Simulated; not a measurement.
All-electron atom: Am XIV in [Hg] 6p2. All-electron calculation, scalar-relativistic Kohn-Sham, LB94 model potential, spin-polarised, spherical densities, finite nucleus; open shells are filled with parallel spins first (spin-orbit coupling, left out, can overturn this in heavy ions); Fermi nuclear charge, rms radius 5.9048 fm. Program: a radial shooting solver on a logarithmic mesh with Libxc functionals.

Normalised radial functions P(r) = r R(r), r in bohr:

r,5p up,5p down,5d down
0.0022,0.0221,0.0221,0.0003
0.002935,0.0346,0.0346,0.0006
0.003883,0.0531,0.0530,0.0012
0.005179,0.0814,0.0813,0.0025
0.006853,0.1212,0.1211,0.0052
0.00914,0.1780,0.1777,0.0107
0.01209,0.2491,0.2487,0.0215
0.01613,0.3327,0.3322,0.0429
0.02151,0.4080,0.4073,0.0823
0.02846,0.4362,0.4355,0.1476
0.03796,0.3633,0.3627,0.2507
0.05023,0.1463,0.1461,0.3805
0.067,-0.2090,-0.2087,0.5048
0.08936,-0.5377,-0.5368,0.5281
0.1182,-0.5561,-0.5552,0.3408
0.1577,-0.0813,-0.0812,-0.1034
0.2086,0.6048,0.6038,-0.5923
0.2783,0.8334,0.8321,-0.7418
0.3712,0.1311,0.1311,-0.2415
0.4911,-0.9476,-0.9458,0.6366
0.655,-1.4600,-1.4576,1.2722
0.8667,-1.1026,-1.1042,1.2191
1.156,-0.4625,-0.4662,0.6979
1.529,-0.1083,-0.1093,0.2404
2.04,-0.0113,-0.0113,0.0417
2.721,-0.0004,-0.0004,0.0031
3.6,0.0000,0.0000,0.0001

5p up: eigenvalue -469.32 eV, 3 radial nodes at r = 0.0571, 0.163, 0.384 bohr, <r> = 0.692 bohr, 90 % of the charge inside 0.980 bohr. 5p down: eigenvalue -469.29 eV, 3 radial nodes at r = 0.0571, 0.163, 0.384 bohr, <r> = 0.693 bohr, 90 % of the charge inside 0.982 bohr. 5d down: eigenvalue -343.37 eV, 2 radial nodes at r = 0.149, 0.403 bohr, <r> = 0.788 bohr, 90 % of the charge inside 1.13 bohr.

Cost: the calculation behind this took 0.37 s on one thread (processor not recorded).
